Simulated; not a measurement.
Task: Name a neutral molecule of B, C and H with HOMO energy (PBE0/def2-TZVPP) between -8.20 and -7.90 eV and size of the dipole moment (PBE/def2-TZVPP) between 2.00 and 2.30 D (PBE0-D4/def2-TZVP geometry).

Result: `BC=C1CC1` (-7.99 eV, 2.23 D). Other molecules can fit too; these were computed, each in one conformer that needn't be the lowest.

Wall-clock time of a run on this molecule: PBE0-D4/def2-TZVP relaxation, 19 s. It ran on 4 threads of Arm Neoverse V2. Shared host; development build.
